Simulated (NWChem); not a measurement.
|  | SMILES | formula | geometry optimised at |
|---|---|---|---|
| A | C1C(C1)(C)O | C4H8O | B3LYP/6-31G* (spherical d) |
| B | [SiH3][Si@@H]1O[SiH2][SiH2]1 | Si4H8O | PBE0/def2-SVP |
| C | [SiH2]1[SiH2][SiH2]O[SiH2]1 | Si4H8O | PBE0/def2-SVP |
| D | C[C@H]1CCO1 | C4H8O | B3LYP/6-31G* (spherical d) |

**Question.** Rank by dipole moment, lowest first, as NWChem gives it at PBE/def2-TZVP. Flexible species stand in one conformer each, which need not be the lowest.

**Answer.** C (0.53 D), B (0.91 D), A (1.45 D), D (1.71 D)
